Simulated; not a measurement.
The same path of BClH2O + ClH (7 atoms, charge 0, multiplicity 1) was run twice with different band settings. Lost on the way: B1–H2, Cl6–H7. Made: B1–Cl6, H2–H7.

These are results of an electronic-structure code, RKS PBE0-D4/def2-SVP, not measurements.

Relaxed end points:

```xyz
7
Properties=species:S:1:pos:R:3
B -0.079 -0.513 0.001
H -0.254 -1.042 1.068
Cl 1.572 -0.063 -0.463
O -1.049 -0.264 -0.883
H -1.922 -0.520 -0.565
Cl 0.073 2.497 1.651
H 0.976 1.910 0.939
```

```xyz
7
Properties=species:S:1:pos:R:3
B -0.183 0.729 -0.534
H 0.622 -0.586 2.442
Cl 1.235 -0.113 -1.163
O -1.405 0.188 -0.604
H -1.413 -0.684 -1.015
Cl -0.003 2.311 0.196
H 0.465 0.159 2.427
```

Common settings: movable images 5; climbing image yes; optimiser quadratic models (default); start path through a guess of the saddle point; force threshold 0.03 eV/Å; iteration limit 60; end points relaxed.

| run | spring |
| --- | --- |
| 1 | 5.0 eV/Å² |
| 2 | 0.5 eV/Å² |

What does each run give, and how far can it be trusted?

Run 1: converged after 37 iterations, highest image 1.123 eV above the first end. The profile has 2 maxima (images 3, 5) with wells between them (image 4): this band takes more than one step, which may be the mechanism or a detour left from its start path. Neighbouring images differ by up to 1.5 eV, so the band resolves the path poorly. A vibrational analysis at the climbing image gives one clearly imaginary mode, 876i cm⁻¹: a first-order saddle point.
Run 2: converged after 33 iterations, highest image 1.123 eV above the first end. The profile has 2 maxima (images 3, 5) with wells between them (image 4): this band takes more than one step, which may be the mechanism or a detour left from its start path. Neighbouring images differ by up to 1.5 eV, so the band resolves the path poorly. Another band between the same ends (5 images) ends at a top of the same energy, where a vibrational analysis finds 1 clearly imaginary mode.
The orbitals stay closed-shell, which can raise the energy where a bond breaks towards radicals; this wasn't checked here.

Wall times: PBE0-D4/def2-SVP relaxation (2 runs, 7 atoms), 47 to 49 s each; PBE0-D4/def2-SVP vibrational analysis, 84 s; PBE0-D4/def2-SVP path search (2 runs, 7 atoms), 7.8 to 8.6 min each. They ran on one thread of Intel Xeon Platinum 8259CL (Skylake/Cascade Lake). Launch command: `dft run input.yaml --threads 1 --pin off --max-ram 2048MiB --backend cpu --events-out ev --progress --plain --runs-dir out`. The times give a sense of scale, and aren't a controlled comparison. The hosts were shared, and the program was a development build.
